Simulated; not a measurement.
Species: the einsteinium ion Es2+. Configuration: [Rn] 5f11. All-electron calculation, scalar-relativistic Kohn-Sham, PBEsol, spin-polarised, spherical densities, point nucleus; open shells are filled with parallel spins first (spin-orbit coupling, left out, can overturn this in heavy ions); hard spherical wall at 10 bohr. Program: a radial shooting solver on a logarithmic mesh with Libxc functionals.

Normalised radial functions P(r) = r R(r), r in bohr:

| r | 5f down |
|---|---|
| 0.001783 | 0.0000 |
| 0.002436 | 0.0000 |
| 0.003328 | 0.0000 |
| 0.004583 | 0.0000 |
| 0.006261 | 0.0000 |
| 0.008554 | 0.0001 |
| 0.01169 | 0.0004 |
| 0.01609 | 0.0011 |
| 0.02198 | 0.0033 |
| 0.03003 | 0.0093 |
| 0.04103 | 0.0246 |
| 0.05651 | 0.0616 |
| 0.0772 | 0.1358 |
| 0.1055 | 0.2614 |
| 0.1441 | 0.4198 |
| 0.1984 | 0.5237 |
| 0.2711 | 0.4193 |
| 0.3703 | 0.0289 |
| 0.5059 | -0.5203 |
| 0.6911 | -0.9259 |
| 0.9518 | -0.9818 |
| 1.3 | -0.7694 |
| 1.776 | -0.4885 |
| 2.427 | -0.2573 |
| 3.342 | -0.1062 |
| 4.566 | -0.0330 |
| 6.238 | -0.0064 |
| 8.521 | -0.0006 |

5f down: eigenvalue -18.134 eV, 1 radial node at r = 0.377 bohr, <r> = 1.15 bohr, 90 % of the charge inside 1.88 bohr.

Run time: the run behind this took 0.51 s of wall time on one thread (processor not recorded).
